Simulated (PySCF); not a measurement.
Someone meant to run TPSS/def2-SVP (PySCF) on O$_{2}$S, charge +1, doublet, geometry from GFN2-xTB (a state made from the parent by changing its charge; the spin is typed, not shown lowest).

The PySCF input:
```python
from pyscf import gto, scf, dft

mol = gto.M(
    atom='''
S     0.011647   -0.003457    0.315727
O    -0.031562    1.262969   -0.301200
O     0.008268   -1.256054   -0.330254
''',
    basis='def2-svp',
    charge=1,
    spin=1,
    verbose=4,
)

mf = dft.UKS(mol)
mf.xc = 'tpss'
mf.max_cycle = 3
mf.kernel()
mf.analyze()
```

The log (banner, timings and long lists left out):

```
spin_pop of  0 S 3dx2-y2    0.01538
spin_pop of  1 O 1s       -0.00000
spin_pop of  1 O 2s       -0.00049
spin_pop of  1 O 3s       -0.00023
spin_pop of  1 O 2px      -0.01167
spin_pop of  1 O 2py       0.02128
spin_pop of  1 O 2pz       0.31328
spin_pop of  1 O 3px       0.00022
spin_pop of  1 O 3py       0.00063
spin_pop of  1 O 3pz       0.00072
spin_pop of  1 O 3dxy     -0.00006
spin_pop of  1 O 3dyz      0.00163
spin_pop of  1 O 3dz^2    -0.00000
spin_pop of  1 O 3dxz     -0.00001
spin_pop of  1 O 3dx2-y2    0.00027
spin_pop of  2 O 1s       -0.00000
spin_pop of  2 O 2s       -0.00049
spin_pop of  2 O 3s       -0.00023
spin_pop of  2 O 2px      -0.01186
spin_pop of  2 O 2py       0.01764
spin_pop of  2 O 2pz       0.31713
spin_pop of  2 O 3px       0.00022
spin_pop of  2 O 3py       0.00063
spin_pop of  2 O 3pz       0.00072
spin_pop of  2 O 3dxy     -0.00006
spin_pop of  2 O 3dyz      0.00164
spin_pop of  2 O 3dz^2     0.00002
spin_pop of  2 O 3dxz     -0.00002
spin_pop of  2 O 3dx2-y2    0.00025
 ** Mulliken Spin Density (per atom)  **
spin density of  0 S =      0.34883
spin density of  1 O =      0.32557
spin density of  2 O =      0.32559
 ** Mulliken pop alpha/beta on meta-lowdin orthogonal AOs **
 ** Mulliken pop       alpha | beta **
In total            16.00000 | 15.00000
 ** Mulliken atomic charges   ( Nelec_alpha | Nelec_beta ) **
charge of  0S =      1.51727  (     7.41578      7.06695 )
charge of  1O =     -0.25866  (     4.29212      3.96654 )
charge of  2O =     -0.25861  (     4.29210      3.96651 )

WARN: System has nonzero charge 1; the dipole moment is origin-dependent.
Location of origin: [0. 0. 0.]

Dipole moment(X, Y, Z, Debye):  0.04768, -0.01445,  1.29262
```

Task: Why isn't this the intended calculation, and what should change?

Result: max_cycle is too small for the SCF. The run doesn't converge: `SCF not converged.`. Mend: leave the default of 50.
```diff
 mf.xc = 'tpss'
-mf.max_cycle = 3
 mf.kernel()
```
The mended run converges to -547.95067 Eh.
